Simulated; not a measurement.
Reactions of `N[SiH](O)S[SiH](N)F`.

Gas-phase electronic energies from the program, PBE0-D4/def2-TZVP geometries. CCSD(T)/CBS adds triple-zeta CCSD(T) − MP2 to the extrapolated MP2 energy (def2 sets, frozen cores). This one scheme is used for every species. Each species was taken in one conformer, which may not be the lowest.

Task: Order these by ΔE at CCSD(T)/CBS, lowest first. (Best estimate.)
A. `N[Si@H](F)S[Si@@H](N)O` + `N[SiH](N)F` → `N[Si@H](O)N[Si@@H](N)F` + `N[SiH](F)S`
B. `N[Si@H](F)S[Si@@H](N)O` + H–F → `N[Si@@H](F)S[Si@@H](N)F` + H₂O
C. `N[Si@H](F)S[Si@@H](N)O` → `N[Si]O` + `N[SiH](F)S`
D. `N[Si@H](F)S[Si@@H](N)O` + H–F → `N[SiH](O)F` + `N[SiH](F)S`
E. `N[Si@H](F)S[Si@@H](N)O` + CH₃NH₂ → `CN[SiH](N)O` + `N[SiH](F)S`
F. `N[Si@H](F)S[Si@@H](N)O` + H₂ → `N[SiH2]S[SiH](N)O` + H–F
G. `N[Si@H](F)S[Si@@H](N)O` + H₂ → `N[SiH2]S[SiH](N)F` + H₂O
H. `N[Si@H](F)S[Si@@H](N)O` + `N[SiH](O)F` → `N[Si@@H](F)O[Si@@H](N)F` + `N[SiH](O)S`

Result: D (-79.0 kJ/mol), H (-50.5 kJ/mol), B (-36.9 kJ/mol), A (-4.3 kJ/mol), E (+10.0 kJ/mol), G (+94.7 kJ/mol), F (+128.6 kJ/mol), C (+216.0 kJ/mol).

Largest T1 diagnostic: 0.014, for `N[Si]O`.

Wall-clock times of runs on species here: PBE0-D4/def2-TZVP vibrational analysis (10 runs), 0.15 s to 3.3 min each. They ran on 2 threads of various AMD EPYC and Arm Neoverse processors (where recorded), plus one NVIDIA H100 GPU for one of the runs. Some shared hosts and GPUs; development build.
